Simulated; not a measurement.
Dispersion coefficients C6 (hartree bohr^6) between ground-configuration atoms and ions, from the Casimir-Polder integral (3/pi) of alpha_A(iw) alpha_B(iw). All-electron calculation, scalar-relativistic Kohn-Sham, LDA (Slater exchange, Perdew-Wang correlation), spin-polarised, spherical densities, finite nucleus; open shells are filled with parallel spins first (spin-orbit coupling, left out, can overturn this in heavy ions); Fermi nuclear charge, rms radius of each element as measured or else 0.836 A^(1/3) + 0.57 fm. Program: a radial shooting solver on a logarithmic mesh with Libxc functionals. Response by self-consistent Sternheimer equations with the Hartree and adiabatic LDA kernel, the relativistic mass of each level held fixed and spin-orbit coupling left out. For heavy and open-shell atoms this level of theory can miss by tens of per cent.

C6,Xe3+,Rf2+,Ta,Pa+,Mo,Rn+,S2+
Xe3+,55.47,,,,,,
Rf2+,110.4,235.3,,,,,
Ta,198.4,456.7,967.6,,,,
Pa+,212.1,486.9,1030,1097,,,
Mo,172.1,397.2,846.8,901.9,742.2,,
Rn+,111.7,230.3,430.9,459.6,374.1,229.6,
S2+,37.61,77.09,143.5,153.0,124.6,77.29,26.08

Static polarisabilities (bohr^3): Xe3+ ([Kr] 4d10 5s2 5p3) 9.331, Rf2+ ([Rn] 5f14 7s2) 27.25, Ta ([Xe] 4f14 5d3 6s2) 77.30, Pa+ ([Rn] 5f2 7s2) 82.67, Mo ([Kr] 4d5 5s1) 71.31, Rn+ ([Hg] 6p5) 22.45, S2+ ([Ne] 3s2 3p2) 7.239. The combination rule 2 Ca Cb / ((alpha_b/alpha_a) Ca + (alpha_a/alpha_b) Cb) gives 116.5 for S2+-Mo, against 124.6 from the integral.

Run times: 7 timed runs behind this needed 0.47 to 5 s of wall time each (median 2.2 s), on one thread (processor not recorded).
